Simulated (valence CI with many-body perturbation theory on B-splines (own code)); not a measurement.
## Cm⁶²⁺: what each term of the Hamiltonian does

Calculated by valence CI with perturbative core correlation (CI+MBPT): six valence electrons over a frozen Dirac-Fock core [Ar] 3d10, radial functions for each j: 9 s, 9 p, 8 d, 6 f, 3 g, 1 h, with the one-electron correlation potential Σ1, the two-electron term Σ2, the three-electron term Σ3, Breit, model QED; selected CI, second order for the rest, scaled by the run's own slope (own B-spline code, finite nucleus).

The last digits are not significant, and no measured levels were compared; by estimate large intervals hold to a few tenths of a per cent, small ones and those within an open d or f shell to about a per cent. Among the levels kept, up to 680 cm⁻¹ of a level comes from second order outside the variational space, and about a tenth of that is noise between levels of different J, which matters for small intervals.

Each rung adds one term. CI alone is the Dirac-Coulomb CI over the frozen core; QED comes last and gives the full result, which names the levels. Energies are above (4s^2 4p1/2^2 4p3/2^2) J=2 on the same rung, in eV.

Levels are named by their leading jj configuration (3d3/2^4 stands for four electrons in 3d with j = 3/2), which in mixed levels can hold well under half, so a name can repeat and another be missing.

```tsv
Level	CI alone
(4s^2 4p1/2^2 4p3/2^2) J=0	12.99
(4s^2 4p1/2^2 4p3/2 4d3/2) J=2	236.90
(4s^2 4p1/2^2 4p3/2 4d3/2) J=0	241.16
(4s^2 4p1/2^2 4p3/2 4d3/2) J=1	242.66
(4s^2 4p1/2^2 4p3/2 4d3/2) J=3	243.15
(4s^2 4p1/2^2 4p3/2 4d5/2) J=4	318.14
(4s^2 4p1/2^2 4p3/2 4d5/2) J=2	324.83
(4s^2 4p1/2^2 4p3/2 4d5/2) J=3	340.00
(4s^2 4p1/2^2 4p3/2 4d5/2) J=1	345.53
(4s^2 4p1/2 4p3/2^3) J=1	387.50
(4s^2 4p1/2 4p3/2^3) J=2	393.78
(4s^2 4p1/2^2 4d3/2^2) J=2	478.58
(4s^2 4p1/2^2 4d3/2^2) J=0	492.22
(4s 4p1/2^2 4p3/2^3) J=2	556.00
(4s^2 4p1/2^2 4d3/2 4d5/2) J=3	564.33
(4s^2 4p1/2^2 4d3/2 4d5/2) J=4	567.73
```

What do these energies become with core correlation, Breit and QED?

(4s^2 4p1/2^2 4p3/2^2) J=0 12.95 (-0.042); (4s^2 4p1/2^2 4p3/2 4d3/2) J=2 234.94 (-1.966); (4s^2 4p1/2^2 4p3/2 4d3/2) J=0 239.35 (-1.813); (4s^2 4p1/2^2 4p3/2 4d3/2) J=1 240.58 (-2.079); (4s^2 4p1/2^2 4p3/2 4d3/2) J=3 240.99 (-2.158); (4s^2 4p1/2^2 4p3/2 4d5/2) J=4 315.05 (-3.086); (4s^2 4p1/2^2 4p3/2 4d5/2) J=2 321.51 (-3.315); (4s^2 4p1/2^2 4p3/2 4d5/2) J=3 336.00 (-4.004); (4s^2 4p1/2^2 4p3/2 4d5/2) J=1 341.88 (-3.646); (4s^2 4p1/2 4p3/2^3) J=1 384.71 (-2.790); (4s^2 4p1/2 4p3/2^3) J=2 390.78 (-3.005); (4s^2 4p1/2^2 4d3/2^2) J=2 474.57 (-4.006); (4s^2 4p1/2^2 4d3/2^2) J=0 488.23 (-3.992); (4s 4p1/2^2 4p3/2^3) J=2 552.04 (-3.964); (4s^2 4p1/2^2 4d3/2 4d5/2) J=3 559.06 (-5.274); (4s^2 4p1/2^2 4d3/2 4d5/2) J=4 562.56 (-5.168).

How does the ionisation energy move along the ladder, and which term matters most?

CI alone 4244.6, + Σ1 4246.3, + Σ2 4247.1, + Σ3 4246.4, + Breit 4242.5, + QED 4241.8 eV. The largest step is Breit, -4.0 eV. NIST lists 4239 ± 15 eV (theoretical).

The run behind this took 14 min (wall time) on one thread of Intel Xeon at 2.3 GHz. The host was shared with other jobs, which can slow a run.
